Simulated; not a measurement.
Program: an electronic-structure code.

Input:

```yaml
crystal:
  lattice:
    - [6.738664, 0.0, 0.0]
    - [0.0, 6.738664, 0.0]
    - [0.0, 0.0, 6.738664]
  atoms:
    - { symbol: O, position: [-0.01984081, 0.74608857, 0.02040833] }
    - { symbol: H, position: [-0.1354493, 0.69342641, 0.07247222] }
    - { symbol: H, position: [-0.06742136, 0.85528443, -0.08651548] }
    - { symbol: O, position: [0.34314934, 0.13805102, 0.5518631] }
    - { symbol: H, position: [0.24254583, 0.02972655, 0.55320742] }
    - { symbol: H, position: [0.45313329, 0.06822212, 0.48151204] }
    - { symbol: O, position: [0.41840365, 0.71107177, 0.99555955] }
    - { symbol: H, position: [0.28963013, 0.64412963, 0.98283921] }
    - { symbol: H, position: [0.50444872, 0.62966533, 0.90343024] }
    - { symbol: O, position: [0.80850694, 1.01887128, 0.78794603] }
    - { symbol: H, position: [0.85504048, 0.94657881, 0.67538295] }
    - { symbol: H, position: [0.67171429, 0.99533919, 0.78431233] }
    - { symbol: O, position: [0.02503627, 0.8018945, 0.50336438] }
    - { symbol: H, position: [0.01406639, 0.84604335, 0.3650122] }
    - { symbol: H, position: [0.00473764, 0.66508991, 0.50730525] }
    - { symbol: O, position: [0.5807445, 0.83239033, 0.34496791] }
    - { symbol: H, position: [0.51894415, 0.78443861, 0.216691] }
    - { symbol: H, position: [0.53786307, 0.73544456, 0.43530304] }
    - { symbol: O, position: [-0.00974785, 0.40789138, 0.55005089] }
    - { symbol: H, position: [0.11284473, 0.32215145, 0.53436219] }
    - { symbol: H, position: [-0.00585256, 0.42928802, 0.69368295] }
    - { symbol: O, position: [0.55047746, 0.47201933, 0.64725094] }
    - { symbol: H, position: [0.68510695, 0.42953642, 0.62722456] }
    - { symbol: H, position: [0.458432, 0.35671167, 0.65530334] }
    - { symbol: C, position: [0.81554475, 0.25457461, 0.20289152] }
    - { symbol: O, position: [0.95666531, 0.16440244, 0.21789792] }
    - { symbol: O, position: [0.66982311, 0.34799394, 0.18563812] }
basis:
  ecutwfc: 420.0
kpoints:
  mp_grid: { grid: [1, 1, 1] }
hamiltonian:
  xc: pbe
  dispersion: d3bj
scf:
  occupations: { method: fermi_dirac, width: 0.05 }
  lower_state_search: "off"
  max_iter: 93
md:
  timestep: 0.75
  n_steps: 25
  ensemble: nvt_langevin
  temperature: 400.0
  initial_velocities: maxwell_boltzmann
  seed: 466648
  friction: 0.05
  pressure: 1.0
  fix_cell: [shape]
```

Launched with:

```bash
$ dft run input.yaml --threads 1 --pin off --max-ram 3072MiB --backend cpu --events-out ev --progress --plain --runs-dir out
```

Task: Does this input run?

Result: The program refused the input.

```
Error: 2 input errors — fix all and re-run
  1. invalid value for `md.pressure`: only applies to ensemble: npt_langevin — drop it or switch ensemble
  2. invalid value for `md.fix_cell`: only applies to ensemble: npt_langevin — drop it or switch ensemble
```

Timing: the PBE-D3(BJ) dynamics run behind this (27 atoms in its input) lasted 0.02 s of wall time on one thread of Arm Neoverse V1. The host was shared, and the program was a development build.
